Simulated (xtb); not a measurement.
Input for xtb:
```
$ xtb mol.xyz --gfn 0 --etemp 3000 --json

# file mol.xyz
3

Ge     0.01682949     0.00687689     1.03311619
Br     1.00009172    -1.51961211    -0.47860423
Br    -1.01547868     1.51332467    -0.46595914
```

**Question.** What does this run give for the HOMO-LUMO gap, total energy (a free energy at this electronic temperature), partial charges in atom order?

**Answer.** 
The HOMO-LUMO gap comes out as 2.63 eV and the total energy (a free energy at this electronic temperature) comes out as -9.3678 Eh. The partial charges in atom order is Ge1 0.57, Br2 -0.29, Br3 -0.29.
